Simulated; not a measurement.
All-electron atom: the europium ion Eu2+ in [Xe] 4f5 5f2 (not the ground configuration).

Calculated with a radial shooting solver on a logarithmic mesh with Libxc functionals: Dirac Kohn-Sham, exchange-only LDA, spin-unpolarised, spherical densities, point nucleus; open shells are shared between the two j in proportion to 2j + 1.

Energy parts (hartree):
total: -10836.4053
kinetic: 11787.1256
electron-nucleus: -26528.1784
Hartree: 4132.6123
exchange: -227.9648

Orbitals (lengths in bohr, moments of r in powers of bohr):
orbital,occ.,eigenvalue (hartree),<r^2>
1s1/2,2,-1775.413,0.0006801
2s1/2,2,-292.6097,0.01064
2p1/2,2,-277.7569,0.007731
2p3/2,4,-253.9753,0.008970
3s1/2,2,-65.52179,0.07125
3p1/2,2,-59.09703,0.06646
3p3/2,4,-54.25344,0.07361
3d3/2,4,-43.09756,0.05896
3d5/2,6,-42.04322,0.06096
4s1/2,2,-14.11824,0.3601
4p1/2,2,-11.63339,0.3790
4p3/2,4,-10.54729,0.4178
4d3/2,4,-6.44392,0.4782
4d5/2,6,-6.24712,0.4932
4f5/2,2.14286,-1.42040,0.8517
4f7/2,2.85714,-1.39333,0.8694
5s1/2,2,-2.74495,1.955
5p1/2,2,-2.02420,2.383
5p3/2,4,-1.85310,2.644
5f5/2,0.857143,-0.24749,26.15
5f7/2,1.14286,-0.24691,26.31

The highest occupied level is 5f7/2 at -6.719 eV. The density falls to 0.001 e/bohr^3 at r = 5.43 bohr.

The run behind this took 0.23 s on one thread (processor not recorded).
